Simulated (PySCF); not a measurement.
A mixed set of molecules.

All values: PBE0/pcSseg-1 (PySCF) at GFN2-xTB geometries, gas phase, one conformer each.

Problem. Rank by HOMO energy, highest first.
A. `CC1=C(C(F)(F)F)N=NS1`
B. `c1(c(C)cn[nH]1)F`
C. `NNCC(F)(F)F`
D. `C/N=C\[C@H](F)C#N`

Solution. B (-6.93 eV), C (-7.17 eV), D (-7.72 eV), A (-7.91 eV).

Problem. Rank by dipole moment, highest first.
A. `N#CC1=N[SiH2]C1`
B. `Cc1snnc1C(F)(F)F`
C. `c1c(c([nH]n1)F)C`
D. `[CH3:1]/[N:2]=[CH:3]\[C@H:4]([F:5])[C:6]#[N:7]` with N2–C3–C4–F5 -174°

Solution. A (4.87 D), B (4.46 D), D (2.83 D), C (1.03 D).

Problem. Rank by LUMO energy, highest first.
A. `C(F)(F)(F)c1c(C)snn1`
B. `NNCC(F)(F)F`
C. `C/N=C\[C@H](F)C#N`
D. `Cc1cn[nH]c1F`
E. `N#CC1=N[SiH2]C1`

Solution. B (1.06 eV), D (0.65 eV), C (-0.97 eV), A (-2.04 eV), E (-2.18 eV).

All values together:

```csv
SMILES,formula,μ (D),HOMO (eV),LUMO (eV),lowest IAO charge (e),highest IAO charge (e),lowest Hirshfeld charge (e),highest Hirshfeld charge (e)
Cc1cn[nH]c1F,C4H5FN2,1.03,-6.93,0.65,-0.427 (C),+0.329 (C),-0.163 (N),+0.164 (H)
NNCC(F)(F)F,C2H5F3N2,2.89,-7.17,1.06,-0.471 (N),+0.811 (C),-0.193 (N),+0.261 (C)
Cc1snnc1C(F)(F)F,C4H3F3N2S,4.46,-7.91,-2.04,-0.434 (C),+0.807 (C),-0.116 (C/N),+0.261 (C)
N#CC1=N[SiH2]C1,C3H4N2Si,4.87,-7.77,-2.18,-0.569 (C),+0.904 (Si),-0.251 (N),+0.424 (Si)
C/N=C\[C@H](F)C#N,C4H5FN2,2.83,-7.72,-0.97,-0.317 (C),+0.185 (H),-0.190 (N),+0.087 (C)
```

Conformers: `[NH2:1][NH:2][CH2:3][C:4]([F:5])([F:6])[F:7]` with H–N1–N2–C3 -75° and 45°, N1–N2–C3–C4 -176°; `[CH3:1]/[N:2]=[CH:3]\[C@H:4]([F:5])[C:6]#[N:7]` with N2–C3–C4–F5 -174°.

Run times: 5 timed runs behind this (PBE0/pcSseg-1 NMR shielding; inputs of 10 to 13 atoms) needed 13 to 80 s of wall time each (median 18 s), on one thread of various Arm Neoverse and Intel Xeon processors (where recorded). Some hosts were shared, so the times are rough.
